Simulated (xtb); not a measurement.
Intended: F5W (SMILES [F][W]([F])([F])([F])[F]), doublet, geometry from GFN2-xTB (such geometries of metal compounds can be far from the true shape), GFN2-xTB with ALPB(water) (xtb).

Here is a job for xtb.
```
$ xtb mol.xyz --gfn 2 --chrg 0 --uhf 1 --alpb water --iterations 3 --json

# file mol.xyz
6

W     -0.03014137    -0.02973527     0.01267717
F      1.06889118    -1.06291643     1.07015729
F     -1.46868278     0.66851128    -0.90200882
F      0.37898183     1.81301718     0.23492453
F      1.54533305     0.08537117    -1.04427276
F     -1.27669428    -1.25949322     0.53696527
```

Output, abridged:

```
          :  Broyden damping             0.4000000          :
          :  net charge                          0          :
          :  unpaired electrons                  1          :
          ...................................................
ERROR STOP

Error termination. Backtrace:

 iter      E             dE          RMSdq      gap      omega  full diag
   1    -20.6823999 -0.206824E+02  0.218E+01    0.87       0.0  T
   2    -22.5662693 -0.188387E+01  0.247E+01    1.66       1.0  T
   3    -24.8187964 -0.225253E+01  0.255E+01    0.61       1.0  T

   *** convergence criteria cannot be satisfied within 3 iterations ***

         #    Occupation            Energy/Eh            Energy/eV
      -------------------------------------------------------------
         1        2.0000           -0.9180774             -24.9822
       ...           ...                  ...                  ...
        15        2.0000           -0.5690408             -15.4844
        16        2.0000           -0.5668789             -15.4256
        17        2.0000           -0.5657276             -15.3942
        18        2.0000           -0.5625128             -15.3068
        19        2.0000           -0.5593619             -15.2210
        20        2.0000           -0.5572347             -15.1631
        21        1.0000           -0.2614934              -7.1156 (HOMO)
        22        0.0000           -0.2391157              -6.5067 (LUMO)
        23                         -0.2226342              -6.0582
        24                         -0.1640835              -4.4649
        25                          0.1543215               4.1993
        26                          0.4615213              12.5586
       ...                                ...                  ...
        29                          0.8021840              21.8285
      -------------------------------------------------------------
                  HL-Gap            0.0223777 Eh            0.6089 eV
             Fermi-level           -0.3298343 Eh           -8.9752 eV

########################################################################
[ERROR] Program stopped due to fatal error
-3- Single point calculation terminated
-2- xtb_calculator_singlepoint: Electronic structure method terminated
-1- scf: Self consistent charge iterator did not converge
########################################################################

abnormal termination of xtb
```

Question: Find the mistake and give the fix.

Answer: --iterations 3 is too few SCF cycles. The run doesn't converge: `-1- scf: Self consistent charge iterator did not converge`. Mend: leave the default.
```diff
-$ xtb mol.xyz --gfn 2 --chrg 0 --uhf 1 --alpb water --iterations 3 --json
+$ xtb mol.xyz --gfn 2 --chrg 0 --uhf 1 --alpb water --json
```
The mended run converges to -26.39191 Eh.
